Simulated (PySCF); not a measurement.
Species: Au(NCMe)(CN), C3H3AuN2 (singlet state).
Bonds: Au1–N2, Au1–C8, N2–C3, C3–C4, C8–N9. Hydrogens: H5, H6, H7 on C4.

Computed with PBE0-D3(BJ)/def2-SVP geometry optimisation, gas phase, def2 core potentials past Kr in PySCF 2.14.0.

Task: How far are the bound atoms from Au1?

Result: 2 atoms: C8 1.949 Å, N2 2.024 Å. The nearest atom not counted as bound is N9, at 3.11 Å.

Task: What is the shape at Au1?

Result: Linear: angle 179.8°.

Task: What are the other bond lengths?

Result: N2–C3 1.152 Å; C3–C4 1.446 Å; C4–H5, C4–H6, C4–H7 1.100 Å; C8–N9 1.163 Å.

Task: Give some angles away from the centre.

Result: Au1–N2–C3 179.2°, N2–C3–C4 179.9°, Au1–C8–N9 179.9°.

Charge 0, singlet. Stationary, but not proved a minimum.

Time: 24 s. Hardware: one thread, Arm Neoverse V2, no GPU (shared host). That covers the optimisation of the geometry.
